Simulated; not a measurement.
Reaction (ligand exchange at the Si–C bond): `CC[SiH2]S` + `BO` → `BO[SiH2]S` + ethane

Program: an electronic-structure code. Geometries: PBE0-D4/def2-TZVP. ΔE: electronic, gas phase. CCSD(T)/CBS adds triple-zeta CCSD(T) − MP2 to the extrapolated MP2 energy (def2 sets, frozen cores). This one scheme is used for every species. Functionals use def2-TZVPP. One conformer a species, not always the lowest.

`CC[SiH2]S`:

Z-matrix (Å, degrees):
```
C
C 1 1.527
H 1 1.093 2 111.4
H 1 1.093 2 111.5 3 120.0
H 1 1.093 2 111.4 3 -120.0
Si 2 1.871 1 112.8 3 -60.7
H 2 1.095 1 111.0 3 60.6
H 2 1.096 1 110.5 3 178.1
S 6 2.143 2 113.0 1 178.5
H 6 1.489 2 109.5 1 -58.0
H 6 1.486 2 111.0 1 62.3
H 9 1.344 6 94.7 2 64.1
```

`BO`:

```xyz
5

B    -0.295   -0.090    0.286
O     0.404    0.689   -0.563
H    -1.176    0.437    0.901
H    -0.031   -1.256    0.406
H     1.098    0.219   -1.031
```

`BO[SiH2]S`:

Cartesian coordinates in Å:
```
B 0.563 0.529 1.684
O -0.363 0.225 0.751
Si -0.276 0.190 -0.902
S 0.037 -1.775 -1.638
H 1.661 0.889 1.348
H 0.252 0.435 2.837
H -1.563 0.733 -1.383
H 0.889 0.975 -1.372
H -1.199 -2.201 -1.324
```

`CC`:

Z-matrix (Å, degrees):
```
C
C 1 1.519
H 1 1.093 2 111.4
H 1 1.093 2 111.4 3 120.0
H 1 1.093 2 111.4 3 -120.0
H 2 1.093 1 111.4 3 180.0
H 2 1.093 1 111.4 3 -60.0
H 2 1.093 1 111.4 3 60.0
```

Q: Is it downhill or uphill in electronic energy at CCSD(T)/CBS, and by how much? (Estimate.)

A: the program gave: Downhill: ΔE = -0.99 eV.

Q: What do these levels give: r2SCAN-D4, B97M-V, PBE0-D4, PBE, revPBE, r2SCAN, LC-ωPBE, MP2/def2-TZVPP, SCS-MP2/def2-TZVPP, SCS-MP2/def2-QZVPP, HF/CBS(def2), MP2/CBS(def2)? (Estimate.)

A: the program gave: r2SCAN-D4 -0.98, B97M-V -1.03, PBE0-D4 -0.90, PBE -0.88, revPBE -0.88, r2SCAN -0.99, LC-ωPBE -0.94, MP2/def2-TZVPP -0.99, SCS-MP2/def2-TZVPP -1.04, SCS-MP2/def2-QZVPP -1.04, HF/CBS(def2) -1.23, MP2/CBS(def2) -1.00 eV.

Largest T1 diagnostic among the species: 0.014.

In def2-TZVPP, CCSD(T) changes the Hartree–Fock value by +0.23 eV (the triples alone add +0.03 eV) and MP2 changes it by +0.22 eV. At CCSD(T), def2-SVP lies +0.08 eV from the extrapolated value and def2-TZVPP +0.00 eV.

Wall times of runs on species here (5 to 12 atoms): CCSD(T)/def2-SVP single point (4 runs), 0.3 to 3.7 s each on 2 to 4 threads; r2SCAN-D4/def2-TZVPP single point (4 runs), 1.1 to 5.5 s each on 2 to 4 threads; B97M-V/def2-TZVPP single point (4 runs), 1.8 to 11 s each on 2 to 4 threads; PBE0-D4/def2-TZVP relaxation (4 runs), 2.7 to 58 s each on 2 to 4 threads; CCSD(T)/def2-TZVPP single point (4 runs), 2.5 to 72 s each on 2 to 4 threads; CCSD(T)/def2-QZVPP single point (2 runs), 37 s to 4.8 min each on 2 threads. They ran on Intel Xeon Platinum 8175M or Intel Xeon Platinum 8259CL (where recorded). Some hosts were shared, and the program was a development build.
